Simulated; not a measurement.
Consider the formal exchange of groups at a C–Cl bond: `N[SiH](F)CCl` + `[AlH3]` → `N[SiH](F)[CH2][AlH2]` + HCl.

Computed with an electronic-structure code on PBE0-D4/def2-TZVP structures; ΔE is electronic, products minus reactants. CBS: MP2 limit from def2 TZ/QZ plus the TZ coupled-cluster correction, frozen cores. This one scheme is used for every species. Functionals use def2-TZVPP. Each species was taken in one conformer, which may not be the lowest. Close contacts that the SMILES don't draw, and that count in the energies: Al···F 2.03 Å in `N[SiH](F)[CH2][AlH2]`.

```csv
species,r2SCAN-D4 energy (Eh)
`N[SiH](F)CCl`,-945.47239
`[AlH3]`,-244.16815
`N[SiH](F)[CH2][AlH2]`,-728.90263
HCl,-460.78592
```

(1) Work out ΔE.

Largest T1 diagnostic among the species: 0.011.

Results:

(1) ΔE = (-728.90263) + (-460.78592) − (-945.47239) − (-244.16815) = -0.04801 Eh = -30.1 kcal/mol. CCSD(T)/CBS gives -28.6 kcal/mol.

In def2-TZVPP, CCSD(T) changes the Hartree–Fock value by −6.9 kcal/mol (the triples alone add −0.7 kcal/mol) and MP2 changes it by −7.8 kcal/mol. The D4 term adds −0.7 kcal/mol with B3LYP and −0.4 kcal/mol with PBE0; it sums over pairs of atoms, weighted by their polarisabilities, and B3LYP, whose exchange is more repulsive, gets the larger term.

B3LYP here is the variant with VWN-RPA as its local correlation; programs differ in this.

Wall-clock times of runs on species here (2 to 12 atoms): PBE0-D4/def2-TZVPP single point (4 runs), 0.2 to 3 s each; r2SCAN-D4/def2-TZVPP single point (4 runs), 0.6 to 5.5 s each; PBE0-D4/def2-TZVP relaxation (4 runs), 0.65 to 74 s each; CCSD(T)/def2-TZVPP single point (4 runs), 0.25 s to 2.6 min each. They ran on 2 to 4 threads of AMD EPYC 9R45 or Arm Neoverse V1 (where recorded). Some hosts were shared, and the program was a development build.
